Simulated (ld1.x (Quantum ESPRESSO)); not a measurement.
**LDA (PZ) PAW dataset for Pu, fully relativistic all-electron reference.**

The input file (ld1.x (Quantum ESPRESSO) 7.5):

```
&input
   title='Pu', zed=94., rel=2, dft='PZ', iswitch=3,
   config='[Rn] 5f6 6d0 7s2 7p0', rel_dist='average',
   nld=7, rlderiv=4.50, eminld=-4.0, emaxld=5.0, deld=0.02
 /
 &inputp
   pseudotype=3, lpaw=.true., tm=.true., lloc=-2, rcloc=2.35,
   nlcc=.true., new_core_ps=.true., rcore=1.10,
   which_augfun='BESSEL', rmatch_augfun=1.35,
   file_pseudopw='Pu.UPF', file_wfcaegen='ae.wfc', file_wfcncgen='nc.wfc', file_beta='beta', file_chi='chi', file_wfcusgen='us.wfc'
 /
8
7S  1  0   2.00   0.00  2.45  2.95  0.0
7S  1  0   0.00   2.25  2.45  2.95  0.0
6P  2  1   6.00   0.00  2.65  3.05  0.0
7P  3  1   0.00   0.00  2.65  3.05  0.0
6D  3  2   0.00   0.00  3.25  4.15  0.0
6D  3  2   0.00   0.40  3.25  4.15  0.0
5F  4  3   6.00   0.00  1.25  1.70  0.0
5F  4  3   0.00   0.35  1.25  1.70  0.0
 &test
   configts(1)='5f6 6p6 6d0 7s2 7p0'
 /
```

Command:

```bash
ld1.x < Pu.in > Pu.out
```

The program printed (shortened: banner, matrices, multipoles, cross overlaps and the repeated all-electron block are left out):

```
[... start of the log left out ...]
       Zero norm: self consistency problem; state:  2 (l=  3, j=3.5)
       Zero norm: self consistency problem; state:  3 (l=  1, j=0.5)
       Zero norm: self consistency problem; state:  4 (l=  1, j=1.5)
       Zero norm: self consistency problem; state:  7 (l=  0, j=0.5)
       Zero norm: self consistency problem; state:  1 (l=  3, j=2.5)
       Zero norm: self consistency problem; state:  2 (l=  3, j=3.5)
       Zero norm: self consistency problem; state:  3 (l=  1, j=0.5)
       Zero norm: self consistency problem; state:  4 (l=  1, j=1.5)
       Zero norm: self consistency problem; state:  7 (l=  0, j=0.5)
       Zero norm: self consistency problem; state:  1 (l=  3, j=2.5)
       Zero norm: self consistency problem; state:  2 (l=  3, j=3.5)
       Zero norm: self consistency problem; state:  3 (l=  1, j=0.5)
       Zero norm: self consistency problem; state:  4 (l=  1, j=1.5)
       Zero norm: self consistency problem; state:  7 (l=  0, j=0.5)
       Zero norm: self consistency problem; state:  1 (l=  3, j=2.5)
       Zero norm: self consistency problem; state:  2 (l=  3, j=3.5)
       Zero norm: self consistency problem; state:  3 (l=  1, j=0.5)
       Zero norm: self consistency problem; state:  4 (l=  1, j=1.5)
       Zero norm: self consistency problem; state:  7 (l=  0, j=0.5)
       Zero norm: self consistency problem; state:  1 (l=  3, j=2.5)
       Zero norm: self consistency problem; state:  2 (l=  3, j=3.5)
       Zero norm: self consistency problem; state:  3 (l=  1, j=0.5)
       Zero norm: self consistency problem; state:  4 (l=  1, j=1.5)
       Zero norm: self consistency problem; state:  7 (l=  0, j=0.5)
       Zero norm: self consistency problem; state:  1 (l=  3, j=2.5)
       Zero norm: self consistency problem; state:  2 (l=  3, j=3.5)
       Zero norm: self consistency problem; state:  3 (l=  1, j=0.5)
       Zero norm: self consistency problem; state:  4 (l=  1, j=1.5)
       Zero norm: self consistency problem; state:  7 (l=  0, j=0.5)

 %%%%%%%%%%%%%%%%%%%%%%%%%%%%%%%%%%%%%%%%%%%%%%%%%%%%%%%%%%%%%%%%%%%%%%%%%%%%%%
     Error in routine run_pseudo (1):
     Errors in PS-KS equation
 %%%%%%%%%%%%%%%%%%%%%%%%%%%%%%%%%%%%%%%%%%%%%%%%%%%%%%%%%%%%%%%%%%%%%%%%%%%%%%

     stopping ...
```

The run stopped because the pseudo-atom solver did not find the valence states with the expected number of nodes, which is the usual sign of a ghost state.

The run took about 1.9 s on one core of a shared server CPU.
